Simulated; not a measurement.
Ionisation ladder of nobelium, from No XXIII to No XLIV. Each ion is in the ground configuration listed by NIST, and IE = E(next ion) - E(this ion). Calculated with a radial shooting solver on a logarithmic mesh with Libxc functionals: scalar-relativistic Kohn-Sham, BLYP, spin-polarised, spherical densities, finite nucleus; open shells are filled with parallel spins first (spin-orbit coupling, left out, can overturn this in heavy ions); Fermi nuclear charge, rms radius 5.9 fm (estimated from 0.836 A^(1/3) + 0.57 fm).

| species | configuration | E (hartree) | IE, Delta-SCF (eV) | -e(HOMO) (eV) | HOMO | <r> HOMO (bohr) | IE, NIST (eV) | kind | error (eV) |
|---|---|---|---|---|---|---|---|---|---|
| No XXIII | [Hg] | -36378.5453 | 502.48 | 491.59 | 6s | 0.968 | 496 | theory | +6.5 |
| No XXIV | [Xe] 4f14 5d10 6s1 | -36360.0795 | 527.28 | 516.16 | 6s up | 0.960 | 520 | theory | +7.3 |
| No XXV | [Xe] 4f14 5d10 | -36340.7022 | 710.04 | 693.82 | 5d | 0.654 | 701 | theory | +9.0 |
| No XXVI | [Xe] 4f14 5d9 | -36314.6086 | 743.79 | 727.45 | 5d down | 0.649 | 734 | theory | +9.8 |
| No XXVII | [Xe] 4f14 5d8 | -36287.2749 | 777.80 | 761.35 | 5d down | 0.643 | 768 | theory | +9.8 |
| No XXVIII | [Xe] 4f14 5d7 | -36258.6911 | 812.07 | 795.52 | 5d down | 0.638 | 805 | theory | +7.1 |
| No XXIX | [Xe] 4f14 5d6 | -36228.8481 | 846.58 | 829.93 | 5d down | 0.633 | 840 | theory | +6.6 |
| No XXX | [Xe] 4f14 5d5 | -36197.7368 | 890.63 | 873.46 | 5d up | 0.628 | 875 | theory | +15.6 |
| No XXXI | [Xe] 4f14 5d4 | -36165.0067 | 926.50 | 909.22 | 5d up | 0.624 | 934 | theory | -7.5 |
| No XXXII | [Xe] 4f14 5d3 | -36130.9584 | 962.61 | 945.23 | 5d up | 0.619 | 969 | theory | -6.4 |
| No XXXIII | [Xe] 4f14 5d2 | -36095.5831 | 998.92 | 981.47 | 5d up | 0.615 | 1010 | theory | -11.1 |
| No XXXIV | [Xe] 4f14 5d1 | -36058.8736 | 1035.3 | 1017.9 | 5d up | 0.610 | 1045 | theory | -9.7 |
| No XXXV | [Xe] 4f14 | -36020.8256 | 1254.0 | 1235.6 | 5p | 0.565 | 1220 | theory | +34.0 |
| No XXXVI | [Kr] 4d10 4f14 5s2 5p5 | -35974.7424 | 1293.1 | 1274.7 | 5p down | 0.562 | 1260 | theory | +33.1 |
| No XXXVII | [Kr] 4d10 4f14 5s2 5p4 | -35927.2218 | 1332.2 | 1313.8 | 5p down | 0.558 | 1300 | theory | +32.2 |
| No XXXVIII | [Kr] 4d10 4f14 5s2 5p3 | -35878.2641 | 1380.8 | 1361.8 | 5p up | 0.555 | 1350 | theory | +30.8 |
| No XXXIX | [Kr] 4d10 4f14 5s2 5p2 | -35827.5220 | 1421.0 | 1402.1 | 5p up | 0.552 | 1500 | theory | -79.0 |
| No XL | [Kr] 4d10 4f14 5s2 5p1 | -35775.3007 | 1461.0 | 1442.3 | 5p up | 0.550 | 1550 | theory | -89.0 |
| No XLI | [Kr] 4d10 4f14 5s2 | -35721.6081 | 1707.0 | 1686.6 | 5s | 0.501 | 1680 | theory | +27.0 |
| No XLII | [Kr] 4d10 4f14 5s1 | -35658.8757 | 1754.9 | 1734.1 | 5s up | 0.499 | 1730 | theory | +24.9 |
| No XLIII | [Kr] 4d10 4f14 | -35594.3828 | 2089.9 | 2052.5 | 4f | 0.281 | 1920 | theory | +169.9 |
| No XLIV | [Kr] 4d10 4f13 | -35517.5810 | 2167.0 | 2129.2 | 4f down | 0.279 | 2010 | theory | +157.0 |

Reference values: NIST Atomic Spectra Database (exp. = measured, semi-emp. = semi-empirical, theory = theoretical value adopted there). The ionisation energy per charge of the ion left behind rises most, in proportion, at No XXV ([Xe] 4f14 5d10), from 21.970 to 28.402 eV. Open shells are spherical and high-spin; term and fine-structure splittings are not resolved. Spin-orbit splitting is averaged out at the scalar-relativistic level.

Run times: 23 timed runs behind this took 0.28 to 0.38 s of wall time each (median 0.34 s), on one thread (processor not recorded).
